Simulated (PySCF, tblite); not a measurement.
Isomers of C8H15P. Computed with GFN2-xTB (tblite): harmonic, unscaled wavenumbers at the GFN2-xTB geometry, gas phase. The method is semi-empirical: single wavenumbers can be off by several per cent or more. One conformer each.

Electronic energies: PBE0/pcSseg-1 single points on the GFN2-xTB geometries (PySCF, gas phase).

```
          SMILES  electronic energy, lowest = 0 (kJ/mol)
    C#CCP(C)CCCC                                   170.2
CC#CP(C)C(C)(C)C                                   126.6
  CC(C)=PC1CCCC1                                    45.3
   C=CP(C=C)CCCC                                   129.2
CC1=CCP(C(C)C)C1                                     0.0
 C=CP(CCC)C(=C)C                                   116.0
```

Problem. How do GFN2-xTB zero-point energies change the relative energies?

Solution. 
```
          SMILES  ZPE (kJ/mol)  of it from modes above 1550 cm⁻¹  electronic (kJ/mol)  with ZPE, lowest = 0 (kJ/mol)  lowest mode (cm⁻¹)  rings
CC1=CCP(C(C)C)C1         543.9                             278.8                  0.0                            0.0                  44      1
  CC(C)=PC1CCCC1         552.4                             267.9                 45.3                           53.8                  40      1
 C=CP(CCC)C(=C)C         537.1                             291.0                116.0                          109.2                  46      0
CC#CP(C)C(C)(C)C         535.8                             283.9                126.6                          118.5                  22      0
   C=CP(C=C)CCCC         537.5                             290.4                129.2                          122.8                  35      0
    C#CCP(C)CCCC         536.4                             283.1                170.2                          162.7                  28      0
```

The zero-point energies span 16.6 kJ/mol, from `CC#CP(C)C(C)(C)C` to `CC(C)=PC1CCCC1`. The order is unchanged.

Problem. And how do the electronic energies of GFN2-xTB itself compare?

Solution. `CC1=CCP(C(C)C)C1` 0.0; `CC(C)=PC1CCCC1` 19.7; `C=CP(CCC)C(=C)C` 152.0; `CC#CP(C)C(C)(C)C` 125.5; `C=CP(C=C)CCCC` 168.8; `C#CCP(C)CCCC` 159.5 kJ/mol, lowest = 0. Against the energies above, taken from the same isomer `CC1=CCP(C(C)C)C1`, the largest difference is 39.6 kJ/mol.

Problem. What do entropy and thermal enthalpy add at 298.15 K and 1 bar (rigid rotor, harmonic oscillator, one conformer each)?

Solution. 
```csv
SMILES,point group,symmetry number,S (J/(mol K)),H − H(0) (kJ/mol),ZPE + H − H(0) − TS (kJ/mol)
CC1=CCP(C(C)C)C1,C1,1,434.1,32.31,446.8
CC(C)=PC1CCCC1,C1,1,437.2,31.35,453.4
C=CP(CCC)C(=C)C,C1,1,462.3,35.54,434.8
C=CP(C=C)CCCC,C1,1,473.3,35.49,431.9
C#CCP(C)CCCC,C1,1,471.0,35.70,431.6
```

Not tabulated: `CC#CP(C)C(C)(C)C` (lowest mode only 22 cm⁻¹).

Wall-clock times with 24 atoms in the input, where recorded: PBE0/pcSseg-1 NMR shielding in PySCF (6 runs), 43 s to 1.9 min each. They ran on one thread of various Arm Neoverse processors (where recorded). Some hosts were shared with other jobs, which can slow a run.
